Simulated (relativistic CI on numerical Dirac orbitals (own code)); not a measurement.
**One change at a time: Cm¹⁵⁺**

Base calculation: Dirac-Coulomb-Breit CI, orbitals from a KLI potential per configuration, QED by a radiative potential, unscaled Slater integrals.

Configurations in the expansion (outside the closed core [Xe] 4f14): 5d10 5f 6s2, 5d10 6s2 6p, 5d10 5f 6s 6p, 5d10 5f3, 5d10 5f2 6s, 5d10 6s 6p2, 5d10 5f 6s 6d, 5d10 5f2 6p, 5d10 6s2 6d, 5d10 6s2 5g, 5d9 5f2 6s2, 5d10 5f 6s 6f, 5d10 6s2 7s, 5d10 5f2 6d, 5d10 5f 6p 6d, 5d10 6s2 7p, 5d10 6s2 6f, 5d10 5f 6s 6g, 5d10 6s 6p 6f, 5d10 6s 6d2, 5d10 5f2 7s, 5d10 5f 6s 7s, 5d10 5f 6p 7s, 5d10 5f2 5g, 5d10 6s2 7d, 5d10 5f 6p2, 5d10 6p3, 5d10 6p2 6d, 5d10 5g 6p2, 5d10 6s 6p 6d, 5d10 6p 6d2, 5d10 5f 6d2, 5d10 6d3, 5d10 5g 6d2, 5d10 6s 6p 7s, 5d10 6p2 7s, 5d10 6p 6d 7s, 5d10 6s 5g 6p, 5d10 5g 6p 6d, 5d10 5f 5g2, 5d10 5g2 6p, 5d10 5g2 6d, 5d10 5g3, 5d10 5f 6f2, 5d10 6p 6f2, 5d10 6d 6f2, 5d10 5g 6f2. Double excitations out of closed p, d and f shells are left out; levels of such configurations are missing from the list, as are those of other unlisted configurations, and high levels can miss mixing partners. Some configurations lack a partner that the ground configuration has and come out too high, among them 5d9 5f2 6s2, 5d10 6s2 7p, 5d10 6s2 6f, 5d10 6s2 7d, 5d10 6s2 7s.

Variants: (1) one mean potential for all configurations. Shifts of the energy above 5d10 6s2 6p 2P°_1/2, in cm⁻¹, for the lowest level and the first level of each name with at least 55 % of one term (blank where a level changes its place among those of its configuration and J or its character, or is not in the variant):

```csv
Level,Base,Δ(1)
5d10 6s2 6p 2P°_1/2,0,0
5d10 5f 6s2 2F°_5/2,40693,+152
5d10 5f 6s2 2F°_7/2,56301,+98
5d10 6s2 6p 2P°_3/2,180218,+328
5d10 6s 6p2 4P_1/2,216476,+31
5d10 5f 6s 6p 4G_5/2,226435,+15
5d10 5f 6s 6p 4F_3/2,244495,+142
5d10 5f2 6s 4H_7/2,276453,+2148
5d10 5f2 6s 4H_9/2,281322,+2198
5d10 5f2 6s 4F_3/2,287039,+2151
5d10 5f2 6s 4F_5/2,290457,+2146
5d10 5f2 6s 4H_11/2,291009,+2128
5d10 5f2 6s 4F_7/2,296621,+2096
5d10 5f2 6s 4H_13/2,300618,+2043
```

At this charge transitions that keep the count of f electrons are usually good to a few per cent. Levels and lines within the n = 5 or 6 shells can be off by up to 10 % or somewhat more, and those that change n by about 2 %, since core polarisation is missing. Levels that differ in their count of f electrons can be misplaced by several ten thousand cm⁻¹, since the correlation energy of f electrons is missing or only estimated; rates across such gaps can be off by orders of magnitude. The computed lowest level isn't the tabulated ground level, which NIST ASD gives as 5f 2F°5/2; for such ions that label comes from theory and may be the wrong one.

Ionisation energy from one configuration of each of the two ions, the ground ones as tabulated or assumed: base 262.48 eV. The NIST ASD value (theoretical) is 272 ± 14 eV.

LS names give the leading component of a level, which can be under half, so a name can repeat, a term be missing and a line seem to break the LS rules.

Run times: of two timed runs behind this, the shorter took 1.6 s of wall time and the longer 4.4 s, on one thread of Intel Xeon 6975P-C (Granite Rapids). The hosts were shared, so the times are rough.
